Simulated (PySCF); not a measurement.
C2H5O (SMILES C[CH]O), doublet, geometry from GFN2-xTB; CCSD/6-31G (PySCF).

This input is right and runs as meant.

PySCF was given this input:
```python
from pyscf import gto, scf, cc

mol = gto.Mole()
mol.atom = '''
    C     1.19309028   -0.36928823   -0.01550432
    C    -0.00932706    0.48045677   -0.15550838
    O    -1.20582994   -0.08620026    0.22487613
    H    -1.93007401    0.51802160    0.03896304
    H    -0.03898534    1.28106100   -0.87783908
    H     2.07699739    0.24879310    0.13478836
    H     1.06534748   -1.03511733    0.83459159
    H     1.37077470   -0.99016743   -0.90343665
'''
mol.basis = '6-31g'
mol.spin = 1
mol.verbose = 5
mol.build()

mf = scf.UHF(mol)
mf.kernel()

mycc = cc.CCSD(mf)
mycc.kernel()
print('E(CCSD) = %.10f' % mycc.e_tot)
mf.analyze()
```

It converges to -153.70695 Eh.

Edit:
```diff
-mf = scf.UHF(mol)
+mf = scf.RHF(mol)
 mf.kernel()
```

Question: Predict the outcome of the edited job.

Answer: A restricted method was typed for an open shell. The run ends without an error and gives nearly the same energy, 21.8 µEh from the correct input's -153.70695 Eh.

Edit:
```diff
 mf = scf.UHF(mol)
+mf.max_cycles = 200
+mf.conv_tol = 1e-2
 mf.kernel()
```

Question: What does the program do after this edit?

Answer: mf.max_cycles is no attribute (max_cycle is), and conv_tol is loose. The run ends without an error and gives nearly the same energy, 31.9 µEh from the correct input's -153.70695 Eh.

Edit:
```diff
 mol.spin = 1
+mol.max_memory = 4
 mol.build()
```

Question: Predict the outcome of the edited job.

Answer: max_memory was typed in GB, but PySCF reads MB. The program accepts it and gives the same energy as the correct input, -153.70695 Eh, so here the slip does no harm.

Edit:
```diff
-mycc = cc.CCSD(mf)
+mycc = cc.CCSD(mf, frozen=6)
 mycc.kernel()
```

Question: What happens when this is run?

Answer: frozen was given the number of core electrons, but PySCF counts orbitals, so valence orbitals are frozen along with the 1s cores. The run ends without an error, but with the wrong result: -153.56872 Eh against -153.70695 Eh for the correct input (86.7 kcal/mol).
